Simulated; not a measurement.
Effect of the nuclear size on neutral darmstadtium, [Rn] 5f14 6d9 7s1. All-electron calculation, Dirac Kohn-Sham, exchange-only LDA, spin-unpolarised, spherical densities, finite nucleus; open shells fill j = l - 1/2 first; Fermi nuclear charge, rms radius 6.05 fm. Program: a radial shooting solver on a logarithmic mesh with Libxc functionals. The rms radius is varied about that value; shifts are against it.

[
 {"rms radius (fm)": "5.1746", "total energy shift (eV)": "-598", "density at nucleus (e/bohr^3)": "3.334e+07", "1s1/2 shift (meV)": "-215000", "2s1/2 shift (meV)": "-44800", "6s1/2 shift (meV)": "-216", "6p1/2 shift (meV)": "-28.7", "7s1/2 shift (meV)": "-21.7", "6d5/2 shift (meV)": "3.92", "7p1/2 (empty) shift (meV)": "-0.643"},
 {"rms radius (fm)": "5.7435", "total energy shift (eV)": "-212", "density at nucleus (e/bohr^3)": "3.041e+07", "1s1/2 shift (meV)": "-76200", "2s1/2 shift (meV)": "-15800", "6s1/2 shift (meV)": "-76.2", "6p1/2 shift (meV)": "-10.2", "7s1/2 shift (meV)": "-7.65", "6d5/2 shift (meV)": "1.39", "7p1/2 (empty) shift (meV)": "-0.229"},
 {"rms radius (fm)": "6.0522", "total energy shift (eV)": "0", "density at nucleus (e/bohr^3)": "2.903e+07", "1s1/2 shift (meV)": "0.000", "2s1/2 shift (meV)": "0.000", "6s1/2 shift (meV)": "0.000", "6p1/2 shift (meV)": "0.000", "7s1/2 shift (meV)": "0.000", "6d5/2 shift (meV)": "0.000", "7p1/2 (empty) shift (meV)": "0.000"},
 {"rms radius (fm)": "6.5061", "total energy shift (eV)": "314", "density at nucleus (e/bohr^3)": "2.723e+07", "1s1/2 shift (meV)": "113000", "2s1/2 shift (meV)": "23500", "6s1/2 shift (meV)": "113", "6p1/2 shift (meV)": "15.2", "7s1/2 shift (meV)": "11.3", "6d5/2 shift (meV)": "-2.06", "7p1/2 (empty) shift (meV)": "0.341"},
 {"rms radius (fm)": "6.6756", "total energy shift (eV)": "432", "density at nucleus (e/bohr^3)": "2.662e+07", "1s1/2 shift (meV)": "155000", "2s1/2 shift (meV)": "32300", "6s1/2 shift (meV)": "155", "6p1/2 shift (meV)": "20.9", "7s1/2 shift (meV)": "15.6", "6d5/2 shift (meV)": "-2.83", "7p1/2 (empty) shift (meV)": "0.470"}
]

Slopes of the eigenvalues against <r^2> in GHz/fm^2, as finite differences over the two radii next to the reference (eigenvalue slopes, not the field-shift constants of lines): 1s1/2 4900000, 2s1/2 1020000, 6s1/2 4890, 6p1/2 657, 7s1/2 491, 6d5/2 -89.2, 7p1/2 (empty) 14.7.

Time and hardware: 5 timed runs behind this took 0.17 to 0.19 s of wall time each (median 0.17 s), on one thread (processor not recorded).
